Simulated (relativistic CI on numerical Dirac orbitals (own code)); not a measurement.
## Level scheme of Bh51+

Computed by Dirac-Coulomb-Breit CI, separate exchange-only KLI orbitals for each configuration, model QED, unscaled Slater integrals (own radial code, finite nucleus).

Configurations in the expansion (outside the closed core [Ar] 3d10): 4s2.4p6.4d10.4f10, 4s2.4p6.4d9.4f11, 4s2.4p6.4d8.4f12, 4s2.4p6.4d10.4f9.5s, 4s2.4p5.4d10.4f11, 4s2.4p6.4d10.4f8.5s2, 4s2.4p4.4d10.4f12, 4s.4p6.4d10.4f11, 4s2.4p5.4d9.4f12, 4p6.4d10.4f12, 4s.4p6.4d9.4f12. Levels of other configurations are missing.

The lowest level is 4s2.4p6.4d10.4f10 5I_8, with 50 % of that term; Hund's rules for 4s2.4p6.4d10.4f10 give 5I with J = 8, in agreement.

| No. | Configuration | Term | J | E (cm⁻¹) | % | Landé g | Lifetime (s) |
| --- | --- | --- | --- | --- | --- | --- | --- |
| 1 | 4s2.4p6.4d10.4f10 | 5I | 8 | 0 | 50 | 1.165 |  |
| 2 | 4s2.4p6.4d10.4f10 | 3G | 5 | 61289 | 47 | 1.161 |  |
| 3 | 4s2.4p6.4d10.4f10 | 3D | 2 | 69972 | 29 | 1.166 |  |
| 4 | 4s2.4p6.4d10.4f10 | 3H | 6 | 105373 | 48 | 1.159 | 3.05e-02 |
| 5 | 4s2.4p6.4d10.4f10 | 3F | 4 | 120282 | 50 | 1.179 | 2.41e+00 |
| 6 | 4s2.4p6.4d10.4f10 | 3F | 4 | 127787 | 37 | 1.126 | 5.65e-02 |
| 7 | 4s2.4p6.4d10.4f10 | 1D | 2 | 178197 | 28 | 1.154 | 5.27e-03 |
| 8 | 4s2.4p6.4d10.4f10 | 5I | 7 | 230315 | 73 | 1.125 | 2.39e-06 |
| 9 | 4s2.4p6.4d10.4f10 | 5I | 8 | 263648 | 39 | 1.093 | 3.79e-06 |
| 10 | 4s2.4p6.4d10.4f10 | 3P | 0 | 272059 | 55 |  | 2.20e-01 |
| 11 | 4s2.4p6.4d10.4f10 | 5F | 5 | 288456 | 37 | 1.135 | 3.77e-06 |
| 12 | 4s2.4p6.4d10.4f10 | 3G | 4 | 290890 | 38 | 1.059 | 2.79e-06 |
| 13 | 4s2.4p6.4d10.4f10 | 5G | 6 | 296949 | 40 | 1.192 | 7.72e-06 |
| 14 | 4s2.4p6.4d10.4f10 | 5F | 3 | 302769 | 40 | 1.217 | 4.72e-06 |
| 15 | 4s2.4p6.4d10.4f10 | 3D | 1 | 303043 | 53 | 0.582 | 3.49e-06 |
| 16 | 4s2.4p6.4d10.4f10 | 3L | 9 | 304033 | 79 | 1.081 | 2.86e-05 |
| 17 | 4s2.4p6.4d10.4f10 | 5S | 2 | 305473 | 36 | 1.341 | 4.17e-06 |
| 18 | 4s2.4p6.4d10.4f10 | 5G | 5 | 325172 | 48 | 1.228 | 3.74e-06 |
| 19 | 4s2.4p6.4d10.4f10 | 3I | 7 | 327369 | 50 | 1.058 | 2.12e-05 |
| 20 | 4s2.4p6.4d10.4f10 | 3M | 10 | 335035 | 82 | 1.073 | 7.91e-03 |
| 21 | 4s2.4p6.4d10.4f10 | 5D | 4 | 339237 | 31 | 1.127 | 5.97e-06 |
| 22 | 4s2.4p6.4d10.4f10 | 3F | 3 | 339418 | 45 | 1.029 | 3.33e-06 |
| 23 | 4s2.4p6.4d10.4f10 | 1I | 6 | 356277 | 33 | 1.022 | 2.26e-05 |
| 24 | 4s2.4p6.4d10.4f10 | 3G | 5 | 362068 | 30 | 1.026 | 9.18e-06 |
| 25 | 4s2.4p6.4d10.4f10 | 5D | 3 | 371217 | 41 | 1.265 | 4.05e-06 |
| 26 | 4s2.4p6.4d10.4f10 | 3H | 4 | 373897 | 35 | 1.005 | 9.89e-06 |
| 27 | 4s2.4p6.4d10.4f10 | 3H | 6 | 374780 | 27 | 1.063 | 6.98e-06 |
| 28 | 4s2.4p6.4d10.4f10 | 1D | 2 | 375653 | 32 | 1.050 | 2.62e-05 |
| 29 | 4s2.4p6.4d10.4f10 | 1L | 8 | 387212 | 40 | 1.039 | 2.52e-04 |
| 30 | 4s2.4p6.4d10.4f10 | 1K | 7 | 407193 | 35 | 1.044 | 3.03e-05 |

Energies count from the lowest computed level; lifetimes are radiative, by E1, M1, E2, M2 decay to levels of this space only; some are left blank where a channel outside the calculation adds to the decay or the decay crosses a small, uncertain gap.

The mean weight of the leading LS term, summed over parents, in these 30 levels is 44 %, and that of the leading jj configuration (from the same eigenvectors) 96 %, so jj coupling describes them better and the LS labels are nominal.

At this charge energies of transitions that change n are usually good to better than 1 %, and those within a shell (Δn = 0) to a few per cent.

LS names give the leading component of a level, which can be under half, so a name can repeat, a term be missing and a line seem to break the LS rules.

Run time: the calculation behind this took 1.2 s of wall time on one thread (processor not recorded).
